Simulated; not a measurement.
Program: an electronic-structure code.

input.yaml

```yaml
accuracy: low
crystal:
  lattice:
    - [7.054004, 0.0, 0.0]
    - [0.0, 7.054004, 0.0]
    - [0.0, 0.0, 7.054004]
  atoms:
    - { symbol: O, position: [0.86126669, 0.6655135, 0.16524108] }
    - { symbol: H, position: [0.86605523, 0.76075998, 0.26107519] }
    - { symbol: H, position: [0.97135252, 0.6826396, 0.0939463] }
    - { symbol: O, position: [0.40807776, 0.65037424, 0.52132125] }
    - { symbol: H, position: [0.38936298, 0.5549726, 0.62428799] }
    - { symbol: H, position: [0.46274372, 0.57023909, 0.41670935] }
    - { symbol: O, position: [0.88885044, 0.45980059, 0.65191964] }
    - { symbol: H, position: [0.9239489, 0.38572088, 0.53434076] }
    - { symbol: H, position: [0.95875687, 0.39337265, 0.75399842] }
    - { symbol: O, position: [0.55042589, 0.44035849, 0.24840892] }
    - { symbol: H, position: [0.65370621, 0.51974817, 0.20075341] }
    - { symbol: H, position: [0.61082245, 0.33078184, 0.30154903] }
    - { symbol: O, position: [0.71324534, 0.81028375, 0.7476689] }
    - { symbol: H, position: [0.75232159, 0.68109068, 0.71518859] }
    - { symbol: H, position: [0.61608039, 0.81841086, 0.6578255] }
    - { symbol: O, position: [0.36274389, 1.02830387, 0.4926958] }
    - { symbol: H, position: [0.2266959, 1.01892444, 0.47615427] }
    - { symbol: H, position: [0.40684969, 0.89712157, 0.48181323] }
    - { symbol: O, position: [0.71699452, 0.07913074, 0.01753356] }
    - { symbol: H, position: [0.73744143, -0.0470583, -0.04358835] }
    - { symbol: H, position: [0.63031184, 0.15784881, -0.07298987] }
    - { symbol: O, position: [0.07730979, 0.20954456, -0.11891865] }
    - { symbol: H, position: [0.16893514, 0.19823575, -0.01656584] }
    - { symbol: H, position: [-0.01580474, 0.11268306, -0.08893459] }
    - { symbol: O, position: [0.13645418, 0.7044298, 0.86430799] }
    - { symbol: H, position: [0.21153884, 0.80739103, 0.81468161] }
    - { symbol: H, position: [0.06854905, 0.67216243, 0.75137926] }
    - { symbol: O, position: [0.52465048, 0.25102416, 0.75339084] }
    - { symbol: H, position: [0.46715174, 0.16730936, 0.65336497] }
    - { symbol: H, position: [0.62571625, 0.32124368, 0.68676736] }
    - { symbol: Cl, position: [0.90216976, 0.11450976, 0.39475296] }
    - { symbol: H, position: [0.77237442, 0.10603813, 0.15521994] }
basis:
  ecutwfc: 500.0
kpoints:
  mp_grid: { grid: [1, 1, 1] }
hamiltonian:
  xc: r2scan
  dispersion: d3bj
scf:
  occupations: { method: fermi_dirac, width: 0.02 }
  lower_state_search: "off"
  max_iter: 99
md:
  timestep: 0.75
  n_steps: 25
  ensemble: npt_langevin
  temperature: 300.0
  initial_velocities: maxwell_boltzmann
  seed: 743298
  friction: 0.05
  pressure: 0.0
  fix_cell: []
  masses: [{ species: O, mass: 0.0 }]
```

Run as:

```bash
$ dft run input.yaml --threads 1 --pin off --max-ram 3072MiB --backend cpu --events-out ev --progress --plain --runs-dir out
```

Q: What happens when this is run?

A: The input was rejected before any iteration.

```
Error: invalid value for `md.masses[].mass`: must be finite and > 0; got 0 u
```

Timing: the r2SCAN-D3(BJ) dynamics run behind this (32 atoms in its input) lasted 0.03 s of wall time on one thread of Intel Xeon 6975P-C (Granite Rapids). The host was shared, so the time is rough. The program was a development build.
